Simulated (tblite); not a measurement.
Compound: C₆H₆FO₂ (doublet state).
Cartesian coordinates in Å at the GFN2-xTB level; atoms count from 1:
```xyz
15
C6H6FO2 angstrom
C      2.9934    0.0572   -0.0068
C      2.3056   -0.2049   -1.0698
F      2.7617   -0.3862   -2.3397
O      0.9354   -0.3477   -1.0867
C      0.3680   -0.1811    0.1118
O      1.0336    0.0721    1.0950
C     -1.1043   -0.3364    0.1186
C     -1.7552   -0.7383   -0.9698
C     -1.7559   -0.0215    1.4266
H      4.0028    0.2118    0.2769
H     -2.8247   -0.8625   -0.9645
H     -1.2427   -0.9546   -1.8904
H     -1.6702    1.0441    1.6346
H     -2.8051   -0.3001    1.4124
H     -1.2467   -0.5496    2.2300
```

Method: GFN2-xTB as coded in tblite; computed harmonic values from a numerical Hessian at the method's own geometry, unscaled. Against measured fundamentals such values can be off by several per cent, at times by over 20. One conformer, not necessarily the lowest. Open shells enter through the occupations alone, without spin polarisation, and single modes of such species can be off by tens of per cent.

Harmonic wavenumbers (cm⁻¹): 33.2, 90.2, 107.2, 116.5, 148.9, 305.1, 312.0, 362.3, 400.6, 436.2, 485.1, 524.8, 604.2, 610.8, 670.5, 673.0, 770.2, 872.9, 919.8, 937.3, 959.8, 1009.3, 1028.2, 1041.8, 1140.2, 1277.7, 1384.4, 1403.9, 1454.4, 1467.8, 1665.8, 1684.9, 1711.8, 3018.1, 3040.2, 3062.7, 3112.7, 3148.5, 3254.9.

A = 3670, B = 1063, C = 829.6 MHz; mass 129.035 u (most abundant isotopes); point group C1, symmetry number 1; spin multiplicity 2.

Zero-point energy?

Half the sum of the wavenumbers: 22624 cm⁻¹ = 270.64 kJ/mol.

Give the ideal-gas entropy at 400 K and 1 bar in the rigid-rotor, harmonic-oscillator model (classical rotation).

Translation 175.58, rotation 124.94, vibration 157.13, spin (R ln 2) 5.76: S = 463.4 J/(mol K).

And Cp and H(400 K) − H(0)?

Cp = 184.32 J/(mol K), of which vibrations give 151.06 (their classical limit is 39 R = 324.3); H(400 K) − H(0) = 45.20 kJ/mol without the zero-point energy, 31.89 from vibrations.

Blend soft modes into free rotors: weight 1/[1 + (100 cm⁻¹/ν̃)⁴] for the oscillator and the rest for a rotor with moment μB/(μ + B), μ = h/(8π²ν), B = 10⁻⁴⁴ kg m². What vibrational entropy results?

143.65 J/(mol K) in place of 157.13, which changes −T·S at 400 K by +5.39 kJ/mol.

What must be added to the electronic energy to get the Gibbs energy at 400 K and 1 bar?

ZPE + [H(400 K) − H(0)] − T·S = 270.64 + 45.20 − 185.36 = 130.48 kJ/mol.

How do the functions run with temperature in this model?

```tsv
T (K)	S (J/(mol K))	Cp (J/(mol K))	H − H(0) (kJ/mol)	G − H(0) (kJ/mol)	ln q(vib)
100	297.0	75.5	5.44	-24.27	1.90
200	361.3	114.7	14.94	-57.33	4.41
300	415.1	152.2	28.32	-96.21	6.88
500	507.4	210.4	64.98	-188.75	11.67
800	618.7	261.9	136.61	-358.37	18.27
1000	679.6	283.4	191.26	-488.35	22.23
```

q(vib) and H(0) count from the zero-point level.

Which modes carry the vibrational entropy at 400 K?

33.2 cm⁻¹: 25.99; 90.2 cm⁻¹: 17.71; 107.2 cm⁻¹: 16.29; 116.5 cm⁻¹: 15.61; 148.9 cm⁻¹: 13.60; 305.1 cm⁻¹: 7.95 J/(mol K); the other 33 give 59.98 together.

Hindered rotation and anharmonicity are outside this model. Other conformers, if any are populated, would add a mixing term that is left out.

Cost: the GFN2-xTB harmonic vibrations run behind this (15 atoms in its input) took 0.35 s of wall time on one thread of Arm Neoverse V2. The host was shared with other jobs, which can slow a run.
